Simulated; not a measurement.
Species: BNH6, charge 0, multiplicity 3. 
Geometry from a B3LYP-D3(BJ)/def2-TZVP optimisation:
```
B
H 1 1.1763
N 1 1.5349 2 123.86
H 3 1.0587 1 110.73 2 -59.02
H 3 1.0587 4 106.61 1 -120.53
H 3 1.0636 4 107.92 5 -115.71
H 1 1.2720 2 116.20 3 -149.92
H 7 1.1440 1 63.28 2 -104.34
```
Charge 0, spin multiplicity 3.

Parts of the frozen-core correlation energy in def2-SVPD (hartree). Frozen orbitals: 2; correlated occupied orbitals by spin: 8 and 6; virtual: 78 and 80.

| term | value |
|---|---|
| reference (HF) | -82.36626 |
| MP2 opposite-spin | [?] |
| MP2 same-spin | -0.07153 |
| CCSD correlation | -0.34171 |
| (T) | -0.01045 |
| T1 diagnostic | [?] |
| largest doubles amplitude | [?] |
| <S^2> of the reference | 2.008 |

Question: Fill in the missing entries.

Answer: 
- MP2 opposite-spin, value: -0.23735
- T1 diagnostic, value: 0.017
- largest doubles amplitude, value: 0.019
